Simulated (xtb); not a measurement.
Cl$_{3}$OTa (SMILES [O]=[Ta]([Cl])([Cl])[Cl]), singlet, at a GFN2-xTB geometry (such geometries of metal compounds can be far from the true shape). Base run: GFN1-xTB run with xtb.

xtb was given this input:
```
$ xtb mol.xyz --gfn 1 --chrg 0 --uhf 0 --json

# file mol.xyz
5

Ta     0.15665099     0.08849969    -0.15002696
O      1.28874592     0.72807464    -1.23425093
Cl     1.08693711    -0.91589593     1.59030402
Cl    -1.17072286    -1.42716546    -1.06863054
Cl    -1.19536069     1.62040996     0.70338389
```

Variants of this job, named by their change:

```csv
change,ΔE vs base (kcal/mol),SCF cycles,dipole (D)
base,0.000,9,2.75
charge = 1; multiplicity = 4,474.0,17,-
charge = 1; multiplicity = 2,364.0,14,-
charge = -1; multiplicity = 2,-146.9,9,-
charge = 2; multiplicity = 1,840.3,16,-
charge = 0; multiplicity = 5,227.8,21,3.87
charge = 0; multiplicity = 3,108.2,16,3.17
```

All states are at the same geometry, so the differences are vertical. In GFN-xTB differences between charges lack an empirical shift and aren't ionisation energies, and spin states lack spin polarisation.
